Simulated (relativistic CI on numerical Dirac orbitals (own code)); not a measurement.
# Ions with 66 electrons, Rn²⁰⁺ to Lr³⁷⁺

Method of calculation: Dirac-Coulomb-Breit CI, orbitals from a KLI potential per configuration, QED by a radiative potential, unscaled Slater integrals (own radial code, finite nucleus).

Configurations in the expansion (outside the closed core [Kr] 4d10): 4f¹⁴5s²5p⁴, 4f¹²5s²5p⁶, 4f¹³5s²5p⁵, 4f¹⁰5s²5p⁶6s², 4f¹⁴5s5p⁵, 4f¹⁴5s²5p³5d, 4f¹⁴5p⁶. Levels of other configurations are missing.

Energies above each ion's lowest level, in eV. Levels are followed by their leading LS label, which can pass from one level to another where the coupling changes.

| Ion | 4f¹⁴5s²5p⁴ ³P2 | 4f¹⁴5s²5p⁴ ¹S0 | 4f¹⁴5s²5p⁴ ³P1 | 4f¹⁴5s²5p⁴ ¹D2 | 4f¹⁴5s²5p³5d ³P°0 |
| --- | --- | --- | --- | --- | --- |
| Rn²⁰⁺ | 0 | 4.6348 | 39.592 | 42.264 | 83.485 |
| Fr²¹⁺ | 0 | 4.775 | 43.288 | 46.02 | 86.758 |
| Ra²²⁺ | 0 | 4.9146 | 47.233 | 50.021 | 90.03 |
| Ac²³⁺ | 0 | 5.0538 | 51.438 | 54.284 | 93.302 |
| Th²⁴⁺ | ? | ? | ? | ? | ? |
| Pa²⁵⁺ | 0 | 5.331 | 60.687 | 63.643 | 99.847 |
| Cm³⁰⁺ | 0 | 6.0188 | 89.421 | 92.636 | 116.25 |
| Bk³¹⁺ | 0 | 6.1558 | 96.271 | 99.536 | 119.55 |
| Cf³²⁺ | 0 | 6.2926 | 103.53 | 106.85 | 122.85 |
| Es³³⁺ | 0 | 6.4293 | 111.24 | 114.59 | 126.15 |
| Fm³⁴⁺ | 0 | 6.566 | 119.39 | 122.8 | 129.46 |
| Md³⁵⁺ | 0 | 6.7026 | 128.04 | 131.49 | 132.78 |
| No³⁶⁺ | 0 | 6.8391 | 137.19 | 140.69 | 136.1 |
| Lr³⁷⁺ | 0 | 6.9755 | 146.88 | 150.42 | 139.44 |

Fill in the row of Th²⁴⁺.

4f¹⁴5s²5p⁴ ³P2 0, 4f¹⁴5s²5p⁴ ¹S0 5.1925, 4f¹⁴5s²5p⁴ ³P1 55.917, 4f¹⁴5s²5p⁴ ¹D2 58.818, 4f¹⁴5s²5p³5d ³P°0 96.574 (eV).

The lowest level keeps the configuration 4f¹⁴5s²5p⁴ and J = 2 throughout.

Between Z = 100 and 103 the energy of 4f¹⁴5s²5p⁴ ¹S0 follows a local power law Z^2.0. For orientation: electrostatic splittings inside a shell grow about linearly with the screened charge, excitations that change n as its square, and fine structure as its fourth power; written in Z itself the exponents are larger, since the screened charge grows faster in proportion.

Time and hardware: 14 timed runs behind this took 0.76 to 0.83 s of wall time each (median 0.78 s), on one thread (processor not recorded).
